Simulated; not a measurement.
input.yaml

```yaml
accuracy: low
crystal:
  lattice:
    - [6.214465, 0.0, 0.0]
    - [0.0, 6.214465, 0.0]
    - [0.0, 0.0, 6.214465]
  atoms:
    - { symbol: O, position: [0.4608431, 0.5455068, 0.8621324] }
    - { symbol: H, position: [0.3240867, 0.6109505, 0.8259927] }
    - { symbol: H, position: [0.5493709, 0.5713193, 0.7364828] }
    - { symbol: O, position: [0.4227909, 0.4163687, 0.4801937] }
    - { symbol: H, position: [0.3328237, 0.5326021, 0.4283578] }
    - { symbol: H, position: [0.5182843, 0.3864389, 0.3607094] }
    - { symbol: O, position: [0.9257852, 0.117226, 0.1056726] }
    - { symbol: H, position: [0.8816445, 0.2637442, 0.1352577] }
    - { symbol: H, position: [0.8257023, 0.0690427, -0.0036574] }
    - { symbol: O, position: [0.886796, 0.630134, 0.4445856] }
    - { symbol: H, position: [0.8121769, 0.7669593, 0.4460311] }
    - { symbol: H, position: [0.8817031, 0.5859857, 0.2951993] }
    - { symbol: O, position: [0.493088, 0.1093729, 0.0889458] }
    - { symbol: H, position: [0.3810606, 0.0138937, 0.1401792] }
    - { symbol: H, position: [0.6174355, 0.0710593, 0.1747423] }
    - { symbol: O, position: [0.2575534, 0.9765969, 0.5564937] }
    - { symbol: H, position: [0.3046484, 1.0015085, 0.4100262] }
    - { symbol: H, position: [0.3692429, 0.8864153, 0.6171897] }
    - { symbol: S, position: [0.0010302, 0.6724529, 0.8228714] }
    - { symbol: H, position: [0.0142624, 0.8292221, 0.6755431] }
    - { symbol: H, position: [-0.0030136, 0.5161513, 0.6745111] }
basis:
  ecutwfc: 420.0
kpoints:
  mp_grid: { grid: [1, 1, 1] }
hamiltonian:
  xc: pbe
scf:
  occupations: { method: fermi_dirac, width: 0.05 }
  lower_state_search: "off"
relax:
  f_tol: 0.3
  max_steps: 15
  adjacent_minimum: "off"
```

Launched with:

```bash
$ dft run input.yaml --threads 1 --pin off --max-ram 3072MiB --backend cpu --events-out ev --progress --plain --runs-dir out
```

Hardware: 1 thread of Arm Neoverse V1 (shared host).

Problem. Roughly how long does this run take, and how much memory?

Solution. 23 s, with a peak of 0.33 GiB, for 15 ionic steps.
